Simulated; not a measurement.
Consider the isomerisation: `CN1BC1[SiH3]` → `C=C([SiH3])BN`.

Program: an electronic-structure code. Geometries: PBE0-D4/def2-TZVP. ΔE: electronic, gas phase. CBS: MP2 limit from def2 TZ/QZ plus the TZ coupled-cluster correction, frozen cores. DFT in def2-TZVPP. HSE06 is defined as in plane-wave codes. One conformer a species, not always the lowest.

Is it downhill or uphill in electronic energy at CCSD(T)/CBS, and by how much? (Best estimate.)

The program gave: Downhill: ΔE = -174.2 kJ/mol.

What do these levels give: HSE06-D4, BHLYP-D4, PBE, r2SCAN, HF/CBS(def2), MP2/CBS(def2)? (An estimate is asked.)

The program gave: HSE06-D4 -155.1, BHLYP-D4 -177.3, PBE -152.2, r2SCAN -163.4, HF/CBS(def2) -190.0, MP2/CBS(def2) -167.1 kJ/mol.

Largest T1 diagnostic among the species: 0.013.

Leaving LDA and LC-ωPBE aside and taking each functional with its dispersion term where it has one, the values, not all of them listed here, spread over 24.1 kJ/mol, from BHLYP-D4 to PBE-D4. LDA lies +11.5 kJ/mol from PBE without D4. From BLYP to BHLYP (50 % exact exchange), in def2-TZVPP and without D4, ΔE moves by −5.4 kJ/mol.

Wall-clock times of runs on species here (13 atoms): PBE-D4/def2-TZVPP single point (2 runs), 2.3 to 2.8 s each; PBE0-D4/def2-TZVP vibrational analysis (2 runs), 2.5 to 3.3 min each. They ran on 4 threads of Arm Neoverse V1 or Arm Neoverse V2. The hosts were shared, and the program was a development build.
